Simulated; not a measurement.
Values are calculated unless marked as measured or tabulated.
Species: the nobelium ion No63+. Configuration: [Kr] 4d3. Level of theory: scalar-relativistic Kohn-Sham, LDA (Slater exchange, VWN5 correlation), spin-polarised, spherical densities, finite nucleus; open shells are filled with parallel spins first (spin-orbit coupling, left out, can overturn this in heavy ions); Fermi nuclear charge, rms radius 5.9 fm (estimated from 0.836 A^(1/3) + 0.57 fm) (a radial shooting solver on a logarithmic mesh with Libxc functionals).

Unscreened Slater integrals over Kohn-Sham orbitals (eV). They are taken over the spin-up orbitals. Empty in this configuration: 5s.

integral    value
F0(4d,4d)  92.219
F2(4d,4d)  46.694
F4(4d,4d)  31.871
F0(4d,4p)  91.678
F2(4d,4p)  46.549
G1(4d,4p)  57.561
G3(4d,4p)  36.999
F0(4d,4s)  94.505
G2(4d,4s)  46.791
F0(4d,3d)  117.49
F2(4d,3d)  36.161
F4(4d,3d)  18.450
G0(4d,3d)  11.336
G2(4d,3d)  14.774
G4(4d,3d)  11.738
F0(4d,5s)  67.086
G2(4d,5s)  8.1292
F0(4p,4p)  91.468
F2(4p,4p)  47.212
F0(4p,4s)  94.173
G1(4p,4s)  62.176
F0(4p,3d)  115.51
F2(4p,3d)  34.158
G1(4p,3d)  11.001
G3(4p,3d)  11.241
F0(4p,5s)  66.965
G1(4p,5s)  7.3111
F0(4s,4s)  97.305
F0(4s,3d)  120.92
G2(4s,3d)  12.382
F0(4s,5s)  67.944
G0(4s,5s)  5.3235
F0(3d,3d)  206.57
F2(3d,3d)  105.95
F4(3d,3d)  68.341
F0(3d,5s)  76.873
G2(3d,5s)  4.1946
F0(5s,5s)  57.096

Derived for the open shells (J is the average intra-shell exchange parameter used in DFT+U). 4d: Racah B = F2/49 - 5 F4/441 = 0.5916 eV, C = 35 F4/441 = 2.529 eV, C/B = 4.28, F4/F2 = 0.683, J = (F2 + F4)/14 = 5.612 eV.

The calculation behind this took 0.2 s on one thread (processor not recorded).
